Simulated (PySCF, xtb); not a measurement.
C4H6O3, SMILES C(=O)C1(OCO1)C.

GFN2-xTB run with xtb 6.7.1 at its own geometry gives an orbital gap of 2.91 eV and a dipole moment of 2.13 D.

Coordinates come from a B3LYP-D3(BJ)/def2-SVP optimisation. The structure was generated by enumeration, and PubChem lists no compound with its InChIKey, so it may never have been made. One conformer was computed; it need not be the lowest.

**Question.** What does PySCF with PBE/def2-TZVP give? (Estimate from the structure and the level; the computed values follow.)

**Answer.** gap 3.03 eV (levels -5.74 and -2.71 eV), dipole 2.17 D.
